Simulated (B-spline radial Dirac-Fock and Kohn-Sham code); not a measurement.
Widths and yields of inner-shell holes in Cf⁵⁺

System: californium as Cf⁵⁺ in the configuration [Rn] 5f7.

Input file task.json (cfg lists n, l and occupation; rrms is the nuclear radius in fm):

```json
{"items": [{
  "Z": 98,
  "q": 5,
  "cfg": [[1, 0, 2], [2, 0, 2], [2, 1, 6], [3, 0, 2], [3, 1, 6], [3, 2, 10], [4, 0, 2], [4, 1, 6], [4, 2, 10], [4, 3, 14], [5, 0, 2], [5, 1, 6], [5, 2, 10], [5, 3, 7], [6, 0, 2], [6, 1, 6]],
  "A": 251,
  "rrms": 5.8435,
  "do": ["binding", "quiet", "decay"],
  "holes": ["K", "L1", "L2", "L3", "M1", "M2", "M3", "M4", "M5", "N1", "N2", "N3", "N4", "N5", "N6", "N7"]
}]}
```

Run with: `python xray_run.py task.json out`

Level of theory: one-electron (LDA, Dirac) transition rates at Dirac-Fock energies; a radial B-spline solver.

Partial widths are in eV. Coster-Kronig decay leaves a hole in the same principal shell; its rates are the weakest part of the model, often 1.5 to 2.5 times too large and more for N holes. Holes without an open Auger channel, or with an unreliable SCF state, are not listed.

| hole | radiative | Auger | Coster-Kronig | total | fluorescence yield | lifetime (fs) |
| --- | --- | --- | --- | --- | --- | --- |
| K | 117 | 2.31 | 0 | 119 | 0.981 | 0.00552 |
| L1 | 3.41 | 2.34 | 11.4 | 17.2 | 0.199 | 0.0383 |
| L2 | 5.81 | 3.15 | 2.50 | 11.5 | 0.507 | 0.0574 |
| L3 | 4.81 | 4.93 | 0 | 9.74 | 0.494 | 0.0676 |
| M1 | 0.173 | 1.81 | 17.9 | 19.9 | 0.00868 | 0.0330 |
| M2 | 0.183 | 1.91 | 13.6 | 15.7 | 0.0116 | 0.0419 |
| M3 | 0.206 | 2.80 | 8.54 | 11.6 | 0.0178 | 0.0570 |
| M4 | 0.276 | 3.85 | 0.181 | 4.31 | 0.0641 | 0.153 |
| M5 | 0.253 | 4.15 | 0 | 4.40 | 0.0575 | 0.150 |
| N1 | 0.0115 | 0.558 | 10.7 | 11.2 | 0.00102 | 0.0586 |
| N2 | 0.0137 | 0.603 | 8.83 | 9.45 | 0.00145 | 0.0697 |
| N3 | 0.00944 | 0.697 | 7.07 | 7.77 | 0.00121 | 0.0847 |
| N4 | 0.00631 | 0.820 | 5.21 | 6.04 | 0.00104 | 0.109 |
| N5 | 0.00484 | 0.927 | 4.78 | 5.72 | ? | ? |
| N6 | 0.000225 | 0.530 | 0 | 0.530 | 0.000425 | 1.24 |
| N7 | 0.000201 | 0.645 | 0 | 0.645 | 0.000311 | 1.02 |

Question: What are the fluorescence yield and the lifetime of the N5 hole?

Answer: The yield is the radiative width over the total, 0.000846, and the lifetime is ħ/Γ = 0.115 fs.

Values without a named source are computed, but for edge energies of neutral atoms, which are taken from tables.
